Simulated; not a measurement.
Calculated with an electronic-structure code (gas phase, PBE0-D4/def2-TZVP geometries, no zero-point term in ΔE). CCSD(T)/CBS is the MP2 limit (def2-TZVPP, def2-QZVPP) plus CCSD(T) − MP2 in def2-TZVPP, frozen cores. This one scheme is used for every species. Functionals use def2-TZVPP. B3LYP here is the variant with VWN-RPA as its local correlation; programs differ in this. For Ge, Se outer-core shells are correlated without core-valence functions, which leaves a few kJ/mol of doubt a bond. Scalar relativity is left out up to krypton. Each species was taken in one conformer, which may not be the lowest.

Reaction (formal exchange of groups at the Se–B bond): `C[B]([GeH3])[SeH]` + `C#CC` → `C#CC[SeH]` + `C[BH][GeH3]`

CCSD(T)/CBS gives +156.9 kJ/mol.

(1) Another level gave +157.5 kJ/mol. Which?
A. HF/def2-TZVPP
B. PBE-D4/def2-TZVPP
C. CCSD/def2-TZVPP
D. B3LYP/def2-TZVPP

Largest T1 diagnostic among the species: 0.012.

Answers

(1) B. PBE-D4 157.5, CCSD/def2-TZVPP 151.9, B3LYP 146.8, HF/def2-TZVPP 139.9 kJ/mol.

In def2-TZVPP, CCSD(T) changes the Hartree–Fock value by +15.0 kJ/mol (the triples alone add +3.0 kJ/mol) and MP2 changes it by +18.7 kJ/mol. The D4 term adds +3.5 kJ/mol with B3LYP and +2.0 kJ/mol with PBE0; it sums over pairs of atoms, weighted by their polarisabilities, and B3LYP, whose exchange is more repulsive, gets the larger term.

CCSD(T)/CBS has its own doubt, a few kJ/mol and more with outer-core shells, so smaller differences from it don't rank the levels.

Wall times of runs on species here (7 to 11 atoms): PBE-D4/def2-TZVPP single point (4 runs), 0.7 to 3.5 s each; MP2/def2-QZVPP single point (3 runs), 25 to 36 s each; PBE0-D4/def2-TZVP relaxation (4 runs), 4.9 to 72 s each; PBE0-D4/def2-TZVP vibrational analysis (3 runs), 21 s to 2.4 min each. They ran on 2 to 4 threads of Arm Neoverse V1 (where recorded). Some hosts were shared with other jobs. The program was a development build.
